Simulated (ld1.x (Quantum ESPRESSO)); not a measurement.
# Pseudopotential generation for Co (Z = 27): ultrasoft, PW91, scalar-relativistic.

| Property | Result |
| --- | --- |
| Element | cobalt (Co) |
| Generator | ld1.x (Quantum ESPRESSO) 7.5 |
| Type | ultrasoft |
| Functional | PW91 |
| Relativity | scalar-relativistic |
| Frozen core | [Ne] |
| Valence charge | 17 |
| Reference configuration | 3s2 3p6 3d7 4s0 4p0 (charge +2) |
| Partial waves | 3s (bound): rcut 1.00, rcutus 1.20 bohr; 4s (bound, empty): rcut 1.00, rcutus 1.20 bohr; 3p (bound): rcut 1.10, rcutus 1.25 bohr; 4p (bound, empty): rcut 1.10, rcutus 1.25 bohr; 3d (bound): rcut 0.85, rcutus 1.05 bohr; 3d channel at -1.4 Ry: rcut 0.85, rcutus 1.05 bohr |
| Local potential | all-electron potential smoothed inside 0.95 bohr (lloc = -1) |
| Core correction | none |
| Augmentation charge | PSQ, inside the norm-conserving radii |

All-electron outer shells of the reference configuration (PW91, scalar-relativistic, ld1.x):

```tsv
shell	level (eV)	outermost node (bohr)	outermost maximum (bohr)
2p	-789.17	–	0.17
3s	-121.51	0.31	0.66
3p	-84.81	0.28	0.68
3d	-27.16	–	0.66
4s	-21.03	0.95	2.10
4p	-14.82	1.03	2.53
```

Problem. Is the overlap operator S = 1 + Σ q|β⟩⟨β| positive definite (Bessel basis up to 400 Ry)?

Solution. No: its lowest eigenvalue is -0.472, in the p channel, so the generalised eigenproblem breaks down once the basis is large enough.

Problem. Tests: 3s2 3p6 3d7 4s2 4p0; 3s2 3p6 3d7 4s1 4p0; 3s2 3p6 3d6 4s0 4p0; 3s2 3p6 3d8 4s1 4p0; 3s2 3p6 3d7.5 4s1.5 4p0; 3s2 3p6 3d7 4s0 4p1; 3s2 3p5 3d7 4s2 4p0. Which has the largest error in its energy relative to the reference configuration, and how large is it?

Solution. 3s2 3p5 3d7 4s2 4p0, with -99 meV (all-electron minus pseudo) on +47.65 eV.

The ghost test of this file was not conclusive. Its overlap operator is not positive definite in a basis up to 400 Ry (lowest eigenvalue p -0.47), so the file is unfit for use: the generalised eigenproblem breaks down once the basis is large enough, and its test numbers describe a broken file.

Run time: the run behind this needed 3.2 s on one thread (processor not recorded).
